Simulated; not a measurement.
Reaction (redistribution): `C[O][Mg][O]C` + `C[O][ZnH]` → `C[O][MgH]` + `C[O][Zn][O]C`

Gas-phase electronic energies from the program, PBE0-D4/def2-TZVP geometries. CCSD(T)/CBS is the MP2 limit (def2-TZVPP, def2-QZVPP) plus CCSD(T) − MP2 in def2-TZVPP, frozen cores. DFT in def2-TZVPP. B3LYP here is the variant with VWN-RPA as its local correlation; programs differ in this. For Mg outer-core shells are correlated without core-valence functions, which leaves a few kJ/mol of doubt a bond. Scalar relativity is left out up to krypton. One conformer a species, not always the lowest.

Is it downhill or uphill in electronic energy at CCSD(T)/CBS, and by how much? (Best estimate.)

The calculation gave: Uphill: ΔE = +95.5 kJ/mol.

What do these levels give: LDA (SPW92), PBE-D4, BLYP-D4, B97M-V, B3LYP-D4, r2SCAN0-D4, B3LYP, r2SCAN0, BHLYP, LC-ωPBE, HF/def2-SVP, SCS-MP2/def2-TZVPP? (Estimate.)

Computed: LDA (SPW92) 90.6, PBE-D4 88.6, BLYP-D4 91.0, B97M-V 78.8, B3LYP-D4 95.8, r2SCAN0-D4 100.2, B3LYP 97.5, r2SCAN0 100.6, BHLYP 100.0, LC-ωPBE 97.6, HF/def2-SVP 108.4, SCS-MP2/def2-TZVPP 96.6 kJ/mol.

Largest T1 diagnostic among the species: 0.017.

Leaving LDA and LC-ωPBE aside and taking each functional with its dispersion term where it has one, the values spread over 21.4 kJ/mol, from B97M-V to r2SCAN0-D4. From BLYP to BHLYP (50 % exact exchange), in def2-TZVPP and without D4, ΔE moves by +6.7 kJ/mol. At CCSD(T), def2-SVP lies +7.4 kJ/mol from the extrapolated value and def2-TZVPP −2.7 kJ/mol.

Wall times of runs on species here (7 to 11 atoms): BLYP-D4/def2-TZVPP single point (4 runs), 1.4 to 2.1 s each; B3LYP-D4/def2-TZVPP single point (4 runs), 2.5 to 6 s each; B97M-V/def2-TZVPP single point (4 runs), 6.5 to 11 s each; CCSD(T)/def2-TZVPP single point (2 runs), 24 s to 3.1 min each. They ran on 2 to 4 threads of AMD EPYC 7R13 or Arm Neoverse V2 (where recorded). Some hosts were shared, so the times are rough. The program was a development build.
